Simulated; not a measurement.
Polarisabilities and homonuclear dispersion coefficients (atomic units). Calculated with a radial shooting solver on a logarithmic mesh with Libxc functionals: scalar-relativistic Kohn-Sham, LDA (Slater exchange, VWN5 correlation), spin-polarised, spherical densities, finite nucleus; open shells are filled with parallel spins first (spin-orbit coupling, left out, can overturn this in heavy ions); Fermi nuclear charge, rms radius of each element as measured or else 0.836 A^(1/3) + 0.57 fm. Response by self-consistent Sternheimer equations with the Hartree and adiabatic LDA kernel, the relativistic mass of each level held fixed and spin-orbit coupling left out. For heavy and open-shell atoms this level of theory can miss by tens of per cent. "Uncoupled" leaves out the induced potential. Quadrupole and octupole values are given only where no p, d or f shell is open.

species,configuration,alpha1 (bohr^3),"alpha1, uncoupled",alpha2 (bohr^5),alpha3 (bohr^7),C6,C8,recommended alpha1
Eu+,[Xe] 4f7 6s1,71.38,107.8,-,-,615.3,-,-
Pb,[Hg] 6p2,66.72,94.47,-,-,766.8,-,47 +/- 3
H,1s1,6.061,5.905,26.87,297.1,9.822,242.7,4.50711 +/- 3e-05
Nb,[Kr] 4d4 5s1,88.00,156.0,-,-,973.8,-,98 +/- 8
Ni+,[Ar] 3d9,9.230,12.54,-,-,32.41,-,-
Ba,[Xe] 6s2,238.6,445.8,8229,206500,4452,681100,272 +/- 10
Sg+,[Rn] 5f14 6d3 7s2,34.98,66.74,-,-,377.6,-,-
W+,[Xe] 4f14 5d4 6s1,33.41,56.36,-,-,284.7,-,-
C,[He] 2s2 2p2,13.37,17.90,-,-,54.08,-,11.3 +/- 0.4
Ra3+,[Hg] 6p5,10.48,17.55,-,-,81.55,-,-

Recommended values: Schwerdtfeger and Nagle, table of static dipole polarisabilities (2023 update), measured or computed.

Time and hardware: 10 timed runs behind this took 0.06 to 2.1 s of wall time each (median 1.3 s), on one thread (processor not recorded).
